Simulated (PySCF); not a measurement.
Predicted microwave data (PBE0/pcSseg-1 in PySCF (dipole) on a GFN2-xTB geometry, gas phase) for one isomer of C11H9N:

- Rotational constants: A = 2977, B = 552.4, C = 484.9 MHz
- Dipole components: |μa| = 2.72 D, |μb| = 0.00 D, |μc| = 0.00 D
- Inertial defect: -42.48 u·Å²
- κ: -0.95

Question: Which structure is it? (One computed conformer of each.)
A. `[cH:1]1[cH:2][cH:3][c:4](-[c:5]2[cH:6][cH:7][cH:8][cH:9][n:10]2)[cH:11][cH:12]1` with C3–C4–C5–C6 0°
B. `[cH:1]1[cH:2][cH:3][c:4](-[c:5]2[cH:6][cH:7][n:8][cH:9][cH:10]2)[cH:11][cH:12]1` with C3–C4–C5–C6 -139°
C. `CC#CC1=C(C)C=CC=C1C#N`
D. `[CH:1]#[C:2]/[C:3]([C:4]#[N:5])=[CH:6]/[CH:7]=[C:8]([CH:9]=[CH2:10])[CH:11]=[CH2:12]` with C3–C6–C7–C8 177°, C7–C8–C9–C10 -165°, C7–C8–C11–C12 -135°

Answer: B. It is c1ccc(-c2ccncc2)cc1, a near-prolate asymmetric top, point group C2. The candidates at the same level (rigid rotor, commonest isotopes):

```json
{"SMILES": "c1ccc(-c2ccncc2)cc1", "A (MHz)": "2977", "B (MHz)": "552.4", "C (MHz)": "484.9", "μa (D)": "2.72", "μb (D)": "0.00", "μc (D)": "0.00", "Δ (u·Å²)": "-42.48", "point group": "C2", "rotor": "near-prolate asymmetric top"}
{"SMILES": "CC#Cc1c(C)cccc1C#N", "A (MHz)": "1245", "B (MHz)": "823.1", "C (MHz)": "498.6", "μa (D)": "1.08", "μb (D)": "4.23", "μc (D)": "0.01", "Δ (u·Å²)": "-6.27", "point group": "–", "rotor": "asymmetric top"}
{"SMILES": "C#C/C(C#N)=C/C=C(C=C)C=C", "A (MHz)": "1777", "B (MHz)": "451.0", "C (MHz)": "364.3", "μa (D)": "3.72", "μb (D)": "3.61", "μc (D)": "0.25", "Δ (u·Å²)": "-17.69", "point group": "C1", "rotor": "asymmetric top"}
{"SMILES": "c1ccc(-c2ccccn2)cc1", "A (MHz)": "2951", "B (MHz)": "578.8", "C (MHz)": "483.9", "μa (D)": "0.97", "μb (D)": "1.48", "μc (D)": "0.00", "Δ (u·Å²)": "0.00", "point group": "Cs", "rotor": "near-prolate asymmetric top"}
```

`C#C/C(C#N)=C/C=C(C=C)C=C` has A 40 % too low; `CC#Cc1c(C)cccc1C#N` has A 58 % too low; `c1ccc(-c2ccccn2)cc1` has B 5 % too high. In the right answer the symmetry axis of this C2 structure is a, so μb and μc vanish by symmetry. No structure here is proved a minimum.

Run times: 4 timed runs behind this (PBE0/pcSseg-1 NMR shielding; inputs of 21 atoms) needed 42 to 83 s of wall time each, on one thread of Arm Neoverse V1 or Arm Neoverse V2 (where recorded). Some hosts were shared with other jobs, which can slow a run.
